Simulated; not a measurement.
One change: `BCCO` becomes `OCC[SiH2]O`.

PBE0-D4/def2-TZVP geometries, multiplicity 1. Each molecule was computed in one conformer, which needn't be the lowest.

| property | `BCCO` |
| --- | --- |
| HOMO–LUMO gap (PBE/def2-TZVPP) / eV | 3.72 |
| HOMO energy (PBE/def2-TZVPP) / eV | -6.19 |
| HOMO–LUMO gap (PBE0/def2-TZVPP) / eV | 6.39 |
| HOMO energy (PBE0/def2-TZVPP) / eV | -7.83 |
| HOMO energy (B3LYP/def2-TZVPP) / eV | -7.59 |
| size of the dipole moment (ωB97M-V/def2-TZVPP) / D | 1.46 |

Give the same properties after the change, and the shifts. (Best estimate.)

The program gave:
| property | `OCC[SiH2]O` | shift |
| --- | --- | --- |
| HOMO–LUMO gap (PBE/def2-TZVPP) / eV | 6.21 | 2.49 |
| HOMO energy (PBE/def2-TZVPP) / eV | -6.52 | -0.33 |
| HOMO–LUMO gap (PBE0/def2-TZVPP) / eV | 8.56 | 2.17 |
| HOMO energy (PBE0/def2-TZVPP) / eV | -7.99 | -0.16 |
| HOMO energy (B3LYP/def2-TZVPP) / eV | -7.79 | -0.20 |
| size of the dipole moment (ωB97M-V/def2-TZVPP) / D | 3.54 | 2.08 |

With PBE0 the HOMO falls by 0.16 eV and the LUMO rises by 2.01 eV, so the gap widens by about 2.17 eV. PBE moves the HOMO by -0.33 eV and ωB97M-V by -0.03 eV. Dipoles are sizes alone; their direction can turn.

B3LYP here is the variant with VWN-RPA as its local correlation; programs differ in this.

Positive LUMOs are unbound, so they and the gaps depend on the basis.

Wall-clock times of runs on species here (11 to 13 atoms): PBE0-D4/def2-TZVPP single point (2 runs), 1.6 to 3.6 s each on 2 to 4 threads; B97M-V/def2-TZVPP single point, 4 s on 2 threads; PBE0-D4/def2-TZVP relaxation (2 runs), 23 to 54 s each on 2 to 4 threads; PBE0-D4/def2-TZVP vibrational analysis, 74 s on 2 threads. They ran on Arm Neoverse V2 or Intel Xeon 6975P-C. The hosts were shared, and the program was a development build.
